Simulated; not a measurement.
Ionisation ladder of lead, from Pb XLV to Pb LXVI. Each ion is in the ground configuration listed by NIST, and IE = E(next ion) - E(this ion). Method: scalar-relativistic Kohn-Sham, BLYP, spin-polarised, spherical densities, finite nucleus; open shells are filled with parallel spins first (spin-orbit coupling, left out, can overturn this in heavy ions); Fermi nuclear charge, rms radius 5.5012 fm; computed with a radial shooting solver on a logarithmic mesh with Libxc functionals.

Pb XLV: configuration [Kr] 4d2; E (hartree) -19589.1476; IE, Delta-SCF (eV) 2215.1; -e(HOMO) (eV) 2185.0; HOMO 4d up; <r> HOMO (bohr) 0.360; IE, NIST (eV) 2230; kind theory; error (eV) -14.9
Pb XLVI: configuration [Kr] 4d1; E (hartree) -19507.7438; IE, Delta-SCF (eV) 2277.9; -e(HOMO) (eV) 2247.7; HOMO 4d up; <r> HOMO (bohr) 0.357; IE, NIST (eV) 2292; kind theory; error (eV) -14.1
Pb XLVII: configuration [Kr]; E (hartree) -19424.0329; IE, Delta-SCF (eV) 2591.7; -e(HOMO) (eV) 2562.4; HOMO 4p; <r> HOMO (bohr) 0.358; IE, NIST (eV) 2543; kind theory; error (eV) +48.7
Pb XLVIII: configuration [Ar] 3d10 4s2 4p5; E (hartree) -19328.7895; IE, Delta-SCF (eV) 2653.5; -e(HOMO) (eV) 2624.4; HOMO 4p down; <r> HOMO (bohr) 0.356; IE, NIST (eV) 2605; kind theory; error (eV) +48.5
Pb XLIX: configuration [Ar] 3d10 4s2 4p4; E (hartree) -19231.2763; IE, Delta-SCF (eV) 2714.7; -e(HOMO) (eV) 2685.9; HOMO 4p down; <r> HOMO (bohr) 0.355; IE, NIST (eV) 2671; kind theory; error (eV) +43.7
Pb L: configuration [Ar] 3d10 4s2 4p3; E (hartree) -19131.5130; IE, Delta-SCF (eV) 2793.7; -e(HOMO) (eV) 2763.6; HOMO 4p up; <r> HOMO (bohr) 0.353; IE, NIST (eV) 2735; kind theory; error (eV) +58.7
Pb LI: configuration [Ar] 3d10 4s2 4p2; E (hartree) -19028.8450; IE, Delta-SCF (eV) 2857.2; -e(HOMO) (eV) 2827.2; HOMO 4p up; <r> HOMO (bohr) 0.351; IE, NIST (eV) 2965; kind theory; error (eV) -107.8
Pb LII: configuration [Ar] 3d10 4s2 4p1; E (hartree) -18923.8465; IE, Delta-SCF (eV) 2919.7; -e(HOMO) (eV) 2890.3; HOMO 4p up; <r> HOMO (bohr) 0.350; IE, NIST (eV) 3036; kind theory; error (eV) -116.3
Pb LIII: configuration [Ar] 3d10 4s2; E (hartree) -18816.5482; IE, Delta-SCF (eV) 3226.8; -e(HOMO) (eV) 3197.4; HOMO 4s; <r> HOMO (bohr) 0.338; IE, NIST (eV) 3211; kind theory; error (eV) +15.8
Pb LIV: configuration [Ar] 3d10 4s1; E (hartree) -18697.9646; IE, Delta-SCF (eV) 3298.9; -e(HOMO) (eV) 3268.7; HOMO 4s up; <r> HOMO (bohr) 0.337; IE, NIST (eV) 3282; kind semi-emp.; error (eV) +16.8
Pb LV: configuration [Ar] 3d10; E (hartree) -18576.7321; IE, Delta-SCF (eV) 5460.8; -e(HOMO) (eV) 5391.6; HOMO 3d; <r> HOMO (bohr) 0.155; IE, NIST (eV) 5414; kind theory; error (eV) +46.8
Pb LVI: configuration [Ar] 3d9; E (hartree) -18376.0498; IE, Delta-SCF (eV) 5606.2; -e(HOMO) (eV) 5536.5; HOMO 3d down; <r> HOMO (bohr) 0.154; IE, NIST (eV) 5555; kind theory; error (eV) +51.2
Pb LVII: configuration [Ar] 3d8; E (hartree) -18170.0260; IE, Delta-SCF (eV) 5752.5; -e(HOMO) (eV) 5682.4; HOMO 3d down; <r> HOMO (bohr) 0.153; IE, NIST (eV) 5703; kind theory; error (eV) +49.5
Pb LVIII: configuration [Ar] 3d7; E (hartree) -17958.6256; IE, Delta-SCF (eV) 5899.6; -e(HOMO) (eV) 5829.1; HOMO 3d down; <r> HOMO (bohr) 0.152; IE, NIST (eV) 5862; kind theory; error (eV) +37.6
Pb LIX: configuration [Ar] 3d6; E (hartree) -17741.8190; IE, Delta-SCF (eV) 6047.3; -e(HOMO) (eV) 5976.6; HOMO 3d down; <r> HOMO (bohr) 0.151; IE, NIST (eV) 6015; kind theory; error (eV) +32.3
Pb LX: configuration [Ar] 3d5; E (hartree) -17519.5843; IE, Delta-SCF (eV) 6238.1; -e(HOMO) (eV) 6164.8; HOMO 3d up; <r> HOMO (bohr) 0.149; IE, NIST (eV) 6162; kind theory; error (eV) +76.1
Pb LXI: configuration [Ar] 3d4; E (hartree) -17290.3392; IE, Delta-SCF (eV) 6391.6; -e(HOMO) (eV) 6317.8; HOMO 3d up; <r> HOMO (bohr) 0.148; IE, NIST (eV) 6442; kind theory; error (eV) -50.4
Pb LXII: configuration [Ar] 3d3; E (hartree) -17055.4539; IE, Delta-SCF (eV) 6545.9; -e(HOMO) (eV) 6471.8; HOMO 3d up; <r> HOMO (bohr) 0.147; IE, NIST (eV) 6597; kind theory; error (eV) -51.1
Pb LXIII: configuration [Ar] 3d2; E (hartree) -16814.8953; IE, Delta-SCF (eV) 6701.0; -e(HOMO) (eV) 6626.6; HOMO 3d up; <r> HOMO (bohr) 0.146; IE, NIST (eV) 6767; kind theory; error (eV) -66.0
Pb LXIV: configuration [Ar] 3d1; E (hartree) -16568.6364; IE, Delta-SCF (eV) 6856.6; -e(HOMO) (eV) 6782.0; HOMO 3d up; <r> HOMO (bohr) 0.146; IE, NIST (eV) 6924; kind theory; error (eV) -67.4
Pb LXV: configuration [Ar]; E (hartree) -16316.6596; IE, Delta-SCF (eV) 7531.6; -e(HOMO) (eV) 7467.6; HOMO 3p; <r> HOMO (bohr) 0.163; IE, NIST (eV) 7362; kind theory; error (eV) +169.6
Pb LXVI: configuration [Ne] 3s2 3p5; E (hartree) -16039.8766; IE, Delta-SCF (eV) 7668.5; -e(HOMO) (eV) 7604.8; HOMO 3p down; <r> HOMO (bohr) 0.162; IE, NIST (eV) 7500; kind theory; error (eV) +168.5

Reference values: NIST Atomic Spectra Database (exp. = measured, semi-emp. = semi-empirical, theory = theoretical value adopted there). The ionisation energy per charge of the ion left behind rises most, in proportion, at Pb LV ([Ar] 3d10), from 61.091 to 99.288 eV. Open shells are spherical and high-spin; term and fine-structure splittings are not resolved. Spin-orbit splitting is averaged out at the scalar-relativistic level.

Timing: 23 timed runs behind this needed 0.11 to 0.2 s of wall time each (median 0.15 s), on one thread (processor not recorded).
